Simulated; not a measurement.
A made-up structure of C3HSi, doublet:

C1  (1.631, -1.440, 1.351)
C2  (0.732, -0.704, 0.765)
C3  (-0.122, 0.017, 0.148)
Si4  (-1.453, 1.009, -0.452)
H5  (1.826, -1.878, 2.296)
(Å)

It is relaxed with PBE-D4/def2-SVP and then PBE0-D4/def2-TZVP. Atoms count as bonded within 1.22 times the sum of their covalent radii (H–H: 0.88 Å). The end point is not checked to be a true minimum.

Problem. Does its bonding change? (A judgement: the text doesn't fix the answer.)

Solution. Computed: No: no bond forms or breaks.

Where it ends: The first stage lowers the energy by 0.26 eV in 8 steps. It ends as C₃HSi ([CH][C][C][Si]):
```tsv
atom	x (Å)	y (Å)	z (Å)
C1	1.4285	-1.3816	1.5357
C2	0.6294	-0.6912	0.9055
C3	-0.2332	0.0539	0.2253
Si4	-1.3309	1.0023	-0.6402
H5	2.1199	-1.9790	2.0811
```

Labels in which every atom is bracketed show which atoms are joined, not bond orders.

For scale, one of the runs: PBE0-D4/def2-TZVP relaxation, 136 basis functions, launched by `dft run in.yaml --threads 2 --pin off --events-out ev --progress --plain --max-ram 4352MiB`. Hardware: 2 CPU threads of an AMD EPYC 7R43, shared host. Wall time about 5.4 min.
